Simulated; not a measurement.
C3H6OSi, SMILES C1C(=O)[SiH2]C1.

Geometry optimised at ωB97X-D3(BJ)/def2-SVP. This is a generated structure with no PubChem entry under its InChIKey; it may be hypothetical.

Two levels are set side by side: PBE/def2-SVPD and CAM-B3LYP/def2-SVPD. Energy differences of separate SCF runs at the same geometry; the states with an electron removed or added have multiplicity 2 and 2. Differences are taken from unrounded values.

| quantity | CAM-B3LYP | PBE | PBE minus CAM-B3LYP |
|---|---|---|---|
| vertical ionisation energy (eV) | 8.94 | 8.68 | -0.26 |
| vertical singlet–triplet gap (eV) | 2.62 | 2.49 | -0.13 |
